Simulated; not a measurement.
Computed with an electronic-structure code on PBE0-D4/def2-TZVP structures; ΔE is electronic, products minus reactants. CBS: MP2 limit from def2 TZ/QZ plus the TZ coupled-cluster correction, frozen cores. This one scheme is used for every species. Functionals use def2-TZVPP. B3LYP here is the variant with VWN-RPA as its local correlation; programs differ in this. For Ge outer-core shells are correlated without core-valence functions, which leaves a few kJ/mol of doubt a bond. Scalar relativity is left out up to krypton. Each species was taken in one conformer, which may not be the lowest.

Consider the cleavage of the Si–Si bond: `O[SiH2][SiH2][GeH3]` + CH₃SH → `CS[SiH2]O` + `[SiH3][GeH3]`.

(1) Is it downhill or uphill in electronic energy at CCSD(T)/CBS, and by how much? (Best estimate.)

(2) What do these levels give: PBE-D4, r2SCAN-D4, ωB97X-V, B3LYP, SCS-MP2/def2-QZVPP, MP2/CBS(def2)? (Estimate.)

Largest T1 diagnostic among the species: 0.012.

## Answers

(1) The calculation gave: Downhill: ΔE = -16.9 kcal/mol.

(2) Computed: PBE-D4 -15.0, r2SCAN-D4 -16.9, ωB97X-V -16.4, B3LYP -16.4, SCS-MP2/def2-QZVPP -18.3, MP2/CBS(def2) -18.9 kcal/mol.

Wall-clock times of runs on species here (6 to 12 atoms): PBE-D4/def2-TZVPP single point (4 runs), 0.4 to 3.8 s each; CCSD(T)/def2-TZVPP single point (4 runs), 1.4 s to 3.3 min each. They ran on 2 to 4 threads of various Arm Neoverse and Intel Xeon processors (where recorded). Some hosts were shared, so the times are rough. The program was a development build.
